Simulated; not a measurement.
The numbers below are computed, except where a source is named.
Task: Isoelectronic series with 28 electrons, all held in the configuration [Ar] 3d10, which need not be the ground one along the series. Code: a radial shooting solver on a logarithmic mesh with Libxc functionals. Model: scalar-relativistic Kohn-Sham, r2SCAN, spin-polarised, spherical densities, finite nucleus; meta-GGA in the generalised Kohn-Sham scheme; Fermi nuclear charge, rms radius of each element as measured or else 0.836 A^(1/3) + 0.57 fm. Total energies (hartree) and orbital eigenvalues (hartree) (* marks an orbital that is empty in some or all of the ions):

ion,E (hartree),4p*,4s*,3d,3p,3s,2p
Pr31+,-8720.7316,-40.43221,-43.56413,-73.05143,-84.47373,-92.82501,-263.7048
Gd36+,-10506.0245,-52.99583,-56.97531,-95.15148,-108.5971,-119.0947,-325.9085
Tm41+,-12481.6795,-67.27602,-72.30495,-120.1018,-135.8397,-149.0283,-395.2698
W46+,-14656.5816,-83.30469,-89.64224,-147.9175,-166.2715,-182.8472,-471.9601
Au51+,-17041.4576,-101.1183,-109.0961,-178.6168,-199.9718,-220.8232,-556.1704
Po56+,-19648.8796,-120.7580,-130.7977,-212.2207,-237.0293,-263.2854,-648.1117
Pu66+,-25595.2957,-165.7048,-181.6196,-288.2381,-321.6221,-363.3850,-856.1371
Es71+,-28977.0680,-191.1192,-211.1903,-330.7044,-369.3868,-422.1850,-972.7479
Rf76+,-32665.5863,-218.5758,-243.9111,-376.1822,-420.9711,-487.8039,-1098.153

Estimate the row of Ac61+.

Result: E (hartree) -22494.1954; 4p* -142.2698; 4s* -154.9079; 3d -248.7525; 3p -277.5429; 3s -310.6416; 2p -748.0158.

Time and hardware: 10 timed runs behind this took 0.12 to 0.14 s of wall time each (median 0.14 s), on one thread (processor not recorded).
